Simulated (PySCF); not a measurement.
Isomers of C2H7BO. All species are isolated molecules in the gas phase. One relaxed conformer stands for each flexible species; it need not be the lowest. Strings in code marks are SMILES.

Method: PBE-D3(BJ)/def2-TZVP // PBE0-D4/def2-TZVP in PySCF 2.14.0. Excitations are Tamm–Dancoff values on a coarser integration grid. The basis has no diffuse functions, so Rydberg states are missing or too high.

```json
[
 {"species": "`B[C@@H](C)O`", "LUMO (eV)": "-2.62", "S1 excitation (TDA) (eV)": "3.64", "T1 excitation (TDA) (eV)": "3.39", "HOMO–LUMO gap (eV)": "3.52", "S1 oscillator strength": "0.010"},
 {"species": "`CB(C)O` (C–B–O–H torsion 2°)", "LUMO (eV)": "-0.32", "S1 excitation (TDA) (eV)": "6.82", "T1 excitation (TDA) (eV)": "6.29", "HOMO–LUMO gap (eV)": "6.64", "S1 oscillator strength": "0.000"},
 {"species": "`CBCO` (C–B–C–O torsion -179°, B–C–O–H torsion -1°)", "LUMO (eV)": "-2.00", "S1 excitation (TDA) (eV)": "4.29", "T1 excitation (TDA) (eV)": "4.01", "HOMO–LUMO gap (eV)": "4.11", "S1 oscillator strength": "0.025"},
 {"species": "`CCOB` (B–O–C–C torsion 115°)", "LUMO (eV)": "-1.30", "S1 excitation (TDA) (eV)": "5.93", "T1 excitation (TDA) (eV)": "5.38", "HOMO–LUMO gap (eV)": "5.74", "S1 oscillator strength": "0.000"},
 {"species": "`B(CC)O` (C–C–B–O torsion 0°, C–B–O–H torsion 0°)", "LUMO (eV)": "-0.75", "S1 excitation (TDA) (eV)": "6.34", "T1 excitation (TDA) (eV)": "5.80", "HOMO–LUMO gap (eV)": "6.16", "S1 oscillator strength": "0.001"},
 {"species": "`CBOC` (C–B–O–C torsion 180°)", "LUMO (eV)": "-0.75", "S1 excitation (TDA) (eV)": "6.32", "T1 excitation (TDA) (eV)": "5.81", "HOMO–LUMO gap (eV)": "6.15", "S1 oscillator strength": "0.002"}
]
```
